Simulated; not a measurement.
Excited configurations of Th LXXIX: one electron is placed in a higher orbital outside [Ne] 3s1. The ground configuration is [Ne] 3s2. Method: Dirac Kohn-Sham, PBE, spin-unpolarised, spherical densities, point nucleus; open shells fill j = l - 1/2 first; computed with a radial shooting solver on a logarithmic mesh with Libxc functionals. Excitation = E - E(ground); binding = E(ion) - E, where the ion is the core of charge +79; n* = 79/sqrt(2 binding) in atomic units. These energies are relativistic, and a one-electron ion of charge +79 with no core already has n* below n in this formula (Dirac formula, point nucleus: 3p1/2 2.861, 3d3/2 2.957, 4f5/2 3.976, 5d3/2 4.940, 6s1/2 5.838, 6d3/2 5.936, 7d3/2 6.933, 7f5/2 6.962). The quantum defect is therefore taken as that value minus n*, so that it holds no relativistic shift of the bare ion.

| outer orbital | excitation (eV) | binding (eV) | n* | quantum defect | eigenvalue (eV) | <r> (bohr) |
|---|---|---|---|---|---|---|
| 3p1/2 | 222.20 | 11170.1 | 2.757 | 0.104 | -11082.9 | 0.1309 |
| 3d3/2 | 1454.6 | 9937.7 | 2.923 | 0.034 | -9843.8 | 0.1231 |
| 4f5/2 | 5995.4 | 5396.9 | 3.967 | 0.009 | -5347.1 | 0.2214 |
| 5d3/2 | 7859.3 | 3533.0 | 4.902 | 0.038 | -3509.4 | 0.4172 |
| 6s1/2 | 8783.6 | 2608.7 | 5.705 | 0.133 | -2593.8 | 0.6169 |
| 6d3/2 | 8950.0 | 2442.3 | 5.896 | 0.040 | -2427.4 | 0.6210 |
| 7d3/2 | 9604.5 | 1787.8 | 6.892 | 0.041 | -1777.5 | 0.8628 |
| 7f5/2 | 9631.5 | 1760.9 | 6.944 | 0.018 | -1749.8 | 0.8386 |

The Delta-SCF ionisation energy is 11392.3 eV (NIST Atomic Spectra Database: 11340 eV, theoretical). Self-interaction in the functional shifts the binding energies and quantum defects, so they are the method's values and not measured ones. Spin polarisation and multiplet splitting are left out, so open shells lie too high by an amount that depends on their filling.

Beside tabulated values, note that spin-unpolarised runs miss the spin-polarisation part of the exchange energy of open shells.

Timing: 10 timed runs behind this took 0.05 to 0.07 s of wall time each (median 0.06 s), on one thread (processor not recorded).
